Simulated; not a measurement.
Reactions of `[SiH3][S][GaH][SiH3]`.

Isolated molecules relaxed with PBE0-D4/def2-TZVP; ΔE leaves out vibrations. CBS: MP2 limit from def2 TZ/QZ plus the TZ coupled-cluster correction, frozen cores. This one scheme is used for every species. Elements past krypton have def2 core potentials. For Ga, In outer-core shells are correlated without core-valence functions, which leaves a few kJ/mol of doubt a bond. Scalar relativity is left out up to krypton. One conformer a species, not always the lowest.

(1) Order these by ΔE at CCSD(T)/CBS, lowest first. (An estimate is asked.)
A. `[SiH3][S][GaH][SiH3]` + `[OH][In]([Cl])[Cl]` → `[SiH3][O][In]([Cl])[Cl]` + `[SiH3][GaH][SH]`
B. `[SiH3][S][GaH][SiH3]` + `C[CH]1[AlH][SiH2]1` → `C[C@@H]1[AlH][Si@H]1[SiH3]` + `[SiH3][GaH][SH]`
C. `[SiH3][S][GaH][SiH3]` + `OBN[SiH3]` → `OB([SiH3])N[SiH3]` + `[SiH3][GaH][SH]`
D. `[SiH3][S][GaH][SiH3]` + CH₃SH → `CS[SiH3]` + `[SiH3][GaH][SH]`
E. `[SiH3][S][GaH][SiH3]` + `CO[SiH2]S` → `CO[SiH2]S[SiH3]` + `[SiH3][GaH][SH]`

Largest T1 diagnostic: 0.014, for `[OH][In]([Cl])[Cl]`.

## Answers

(1) A (-39.2 kJ/mol), E (-8.6 kJ/mol), D (+5.3 kJ/mol), B (+45.1 kJ/mol), C (+83.6 kJ/mol).

Wall times of runs on species here: PBE0-D4/def2-TZVP vibrational analysis (10 runs), 7.5 s to 3.7 min each. They ran on 2 to 4 threads of various AMD EPYC, Arm Neoverse and Intel Xeon processors (where recorded), plus one NVIDIA H100 GPU for one of the runs. Some shared hosts and GPUs; development build.
